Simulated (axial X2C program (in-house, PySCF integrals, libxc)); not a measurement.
# Nuclear properties of NhN⁺

Calculated with an axial X2C code built on PySCF integrals: two-component X2C with atomic mean-field Coulomb and Gaunt terms, Gaussian nuclei, basis Nh dyall-cv3z, N dyall-av3z with contracted cores.

R = 3.027 Å (near the PBE0 minimum at charge 1 of the determinant lowest at the starting distance; the state shown can have its own minimum elsewhere).

Determinant lowest in the PBE0 search, Ω = 3/2 (⟨Sz⟩ = 1.50, ⟨Lz⟩ = 0.00 at PBE0), spin on the atoms Nh 0.01, N 1.48:

```csv
level,Eeff magnitude (GV/cm),Ws magnitude Nh (kHz),A∥/gI Nh (MHz),qzz Nh (a.u.),A∥/gI N (MHz),qzz N (a.u.)
PBE0,138,236,705,-1.60,-8.04,0.12
HF,178,306,366,-0.95,44.2,0.06
r2SCAN,145,249,732,-1.96,34.6,0.14
PBE50,142,244,571,-1.28,0.621,0.10
LDA,136,233,988,-2.28,-21.9,0.18
```

Determinant 2.32 eV from it at PBE0 and this distance, Ω = 1/2 (⟨Sz⟩ = 0.50, ⟨Lz⟩ = 0.00 at PBE0), spin on the atoms Nh 0.01, N 0.48:

```csv
level,Eeff magnitude (GV/cm),Ws magnitude Nh (kHz),A∥/gI Nh (MHz),qzz Nh (a.u.),A∥/gI N (MHz),qzz N (a.u.)
PBE0,151,778,2740,-1.30,246,-0.01
HF,235,1210,1580,-0.90,265,-0.06
r2SCAN,151,777,3160,-1.11,279,-0.12
PBE50,164,846,2210,-1.16,245,-0.02
LDA,143,734,4580,-1.50,219,0.00
```

Eeff is the effective electric field on the electron electric dipole moment in this Ω state and Ws the scalar–pseudoscalar constant of the nucleus named (defined with the proton number Z and per Ω); A∥ (defined per Ω) follows by multiplying with gI = μI/(I μN); qzz is the electric field gradient, eQq0 = 234.96 MHz × Q/barn × qzz. The operators were transformed with the bare-nucleus X2C matrices; with these basis sets, hyperfine constants and field gradients can be off by tens of per cent, and where levels differ in sign neither size nor sign is settled.

Each state is one determinant with collinear spin, which with several unpaired electrons need not be a pure state. Unrestricted Hartree–Fock can overshoot spin polarisation at the nuclei. This is the top spin component of a Σ state; components of lower Ω are not single determinants and can lie lower. With several open shells hyperfine constants can be off by a factor of several. The search compared states at one distance, so a state with another bond length can lie lower. Further determinants of the search, some of them spin-mixed, are not shown. Where a field gradient or hyperfine factor spreads by more than a factor of two over the levels, a constant derived from it is not to be relied on. PBE0 term energies can be off by some tenths of an eV.

Time and hardware: of two timed runs behind this (inputs of 2 atoms), the shorter needed 6.1 s of wall time and the longer 7 s, on one thread of Arm Neoverse V1. The hosts were shared with other jobs, which can slow a run.
